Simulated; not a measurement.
The erbium ion Er22+, 46 electrons, occupied as [Kr] 4d10. Method: scalar-relativistic Kohn-Sham, LDA (Slater exchange, Perdew-Wang correlation), spin-polarised, spherical densities, point nucleus; computed with a radial shooting solver on a logarithmic mesh with Libxc functionals.

Unscreened Slater integrals over Kohn-Sham orbitals (cm^-1). They are taken over the spin-up orbitals. Empty in this configuration: 4f.

\begin{tabular}{lr}
integral & value \\ \hline
F0(4d,4d) & 378460 \\
F2(4d,4d) & 193750 \\
F4(4d,4d) & 131230 \\
F0(4d,4p) & 383500 \\
F2(4d,4p) & 197810 \\
G1(4d,4p) & 249050 \\
G3(4d,4p) & 158110 \\
F0(4d,4s) & 390900 \\
G2(4d,4s) & 196130 \\
F0(4d,3d) & 491120 \\
F2(4d,3d) & 133370 \\
F4(4d,3d) & 65133 \\
G0(4d,3d) & 42329 \\
G2(4d,3d) & 52799 \\
G4(4d,3d) & 41300 \\
F0(4d,4f) & 379120 \\
F2(4d,4f) & 191110 \\
F4(4d,4f) & 124730 \\
G1(4d,4f) & 210300 \\
G3(4d,4f) & 140550 \\
G5(4d,4f) & 101950 \\
F0(4p,4p) & 389460 \\
F2(4p,4p) & 204220 \\
F0(4p,4s) & 397110 \\
G1(4p,4s) & 269750 \\
F0(4p,3d) & 497580 \\
F2(4p,3d) & 134440 \\
G1(4p,3d) & 43052 \\
G3(4p,3d) & 43092 \\
F0(4p,4f) & 384840 \\
F2(4p,4f) & 197050 \\
G2(4p,4f) & 166830 \\
G4(4p,4f) & 119510 \\
F0(4s,4s) & 405470 \\
F0(4s,3d) & 512420 \\
G2(4s,3d) & 45348 \\
F0(4s,4f) & 393040 \\
G3(4s,4f) & 144130 \\
F0(3d,3d) & 977980 \\
F2(3d,3d) & 496800 \\
F4(3d,3d) & 319230 \\
F0(3d,4f) & 487600 \\
F2(3d,4f) & 142620 \\
F4(3d,4f) & 72809 \\
G1(3d,4f) & 117550 \\
G3(3d,4f) & 69420 \\
G5(3d,4f) & 48101 \\
F0(4f,4f) & 385070 \\
F2(4f,4f) & 201760 \\
F4(4f,4f) & 131090 \\
F6(4f,4f) & 95722 \\
\end{tabular}

Run time: the run behind this needed 0.3 s on one thread of Arm Neoverse N1. The host was shared, so the time is rough.
